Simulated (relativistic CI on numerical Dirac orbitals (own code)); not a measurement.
# Inner-shell lines of Hg LVIII

Computed by Dirac-Coulomb-Breit CI, orbitals from a KLI potential per configuration, a model potential for QED, valence Slater integrals scaled by 0.9 (own radial code, finite nucleus).

CI space (outside the closed core 1s2 2s2 3s2 3p6): 2p6 3d5, 2p5 3d6, 2p5 3d5 4s. Levels of other configurations are missing.

The table holds the strongest lines. The upper levels have an inner-shell vacancy. Auger decay, open to those above the ionisation limit, is not computed, and radiative decays to configurations outside the model are missing too. Absolute energies can be off by a few tenths of a per cent, and at this charge the scaling can make term splittings too narrow, so close lines can change order. LS names give the leading component, which can be well under half, for lower levels too. Brackets number the levels in order of energy.

```csv
E (eV),Upper,Lower,A (s⁻¹),gA (s⁻¹)
10278.7,2p5 3d6 2I°_13/2 [108],2p6 3d5 2I_13/2 [15],1.76e+15,2.47e+16
10281.7,2p5 3d6 2H°_11/2 [105],2p6 3d5 4G_11/2 [12],1.21e+15,1.45e+16
10282.9,2p5 3d6 2G°_9/2 [130],2p6 3d5 2G_9/2 [25],1.82e+15,1.82e+16
10289.2,2p5 3d6 2H°_11/2 [71],2p6 3d5 2H_11/2 [4],2.81e+15,3.37e+16
10290.8,2p5 3d6 2D°_5/2 [45],2p6 3d5 2D_5/2 [1],3.54e+15,2.12e+16
10295.6,2p5 3d6 2F°_7/2 [150],2p6 3d5 2G_9/2 [32],2.78e+15,2.23e+16
10297.2,2p5 3d6 2D°_5/2 [147],2p6 3d5 2F_7/2 [29],2.45e+15,1.47e+16
10297.9,2p5 3d6 2F°_7/2 [135],2p6 3d5 2G_9/2 [25],2.63e+15,2.11e+16
10298.7,2p5 3d6 2G°_9/2 [148],2p6 3d5 2H_11/2 [30],2.92e+15,2.92e+16
10300.0,2p5 3d6 2F°_7/2 [84],2p6 3d5 2G_9/2 [6],2.90e+15,2.32e+16
10300.7,2p5 3d6 2D°_5/2 [81],2p6 3d5 4G_7/2 [3],2.53e+15,1.52e+16
10301.8,2p5 3d6 2H°_11/2 [123],2p6 3d5 2I_13/2 [15],3.07e+15,3.68e+16
10302.2,2p5 3d6 2F°_7/2 [119],2p6 3d5 4G_9/2 [14],2.50e+15,2.00e+16
10302.3,2p5 3d6 2G°_9/2 [82],2p6 3d5 2H_11/2 [4],1.63e+15,1.63e+16
10305.9,2p5 3d6 2H°_9/2 [122],2p6 3d5 4G_11/2 [12],1.90e+15,1.90e+16
12113.8,2p5 3d6 2I°_13/2 [165],2p6 3d5 2I_13/2 [15],1.16e+15,1.62e+16
12119.3,2p5 3d6 4F°_9/2 [156],2p6 3d5 2H_11/2 [4],1.84e+15,1.84e+16
12128.7,2p5 3d6 2G°_7/2 [223],2p6 3d5 2D_5/2 [37],1.78e+15,1.42e+16
12129.9,2p5 3d6 2H°_11/2 [197],2p6 3d5 2H_11/2 [30],2.13e+15,2.56e+16
12131.2,2p5 3d6 2H°_11/2 [171],2p6 3d5 2I_13/2 [15],1.96e+15,2.35e+16
```

Run time: the run behind this took 1.6 s of wall time on one thread (processor not recorded).
